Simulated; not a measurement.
Compare A (`C[SiH](O)S[SiH3]`) with its isomer B (`CO[SiH2]S[SiH3]`).

Calculated with an electronic-structure code (gas phase, PBE0-D4/def2-TZVP geometries, no zero-point term in ΔE). CBS: MP2 limit from def2 TZ/QZ plus the TZ coupled-cluster correction, frozen cores. Functionals use def2-TZVPP. B3LYP here is the variant with VWN-RPA as its local correlation; programs differ in this. One conformer a species, not always the lowest.

Which is lower in electronic energy at CCSD(T)/CBS, and by how much? (An estimate is asked.)

Computed: A, by 25.6 kcal/mol.

Give E(B) − E(A) in kcal/mol with MP2/def2-TZVPP, CCSD(T)/def2-TZVPP, CCSD/def2-TZVPP, B3LYP, ωB97M-V, B2PLYP, r2SCAN-D4. (An estimate is asked.)

The program gave: MP2/def2-TZVPP 26.6, CCSD(T)/def2-TZVPP 24.9, CCSD/def2-TZVPP 24.7, B3LYP 23.8, ωB97M-V 25.5, B2PLYP 24.6, r2SCAN-D4 25.9. None reverses the order clearly.

Does the order hold for the free energy at 298.15 K (harmonic terms from PBE0-D4)? (An estimate is asked.)

Computed: Yes: G(B) − G(A) = +25.4 kcal/mol, for one conformer each. Modes under 60 cm⁻¹, often nearly free rotors, make the harmonic entropy too high.

Largest T1 diagnostic: 0.012.

At CCSD(T), def2-SVP lies −4.7 kcal/mol from the extrapolated value and def2-TZVPP −0.7 kcal/mol. In def2-TZVPP, CCSD(T) changes the Hartree–Fock value by +2.8 kcal/mol (the triples alone add +0.2 kcal/mol) and MP2 changes it by +4.5 kcal/mol.

Wall-clock times of runs on species here (13 atoms): PBE0-D4/def2-TZVPP single point (2 runs), 2.5 to 4.9 s each; r2SCAN-D4/def2-TZVPP single point (2 runs), 3.2 to 7 s each; PBE0-D4/def2-TZVP relaxation (2 runs), 32 to 46 s each; CCSD(T)/def2-TZVPP single point (2 runs), 2.2 to 4.9 min each. They ran on 4 threads of Intel Xeon 6975P-C (where recorded). Some hosts were shared, and the program was a development build.
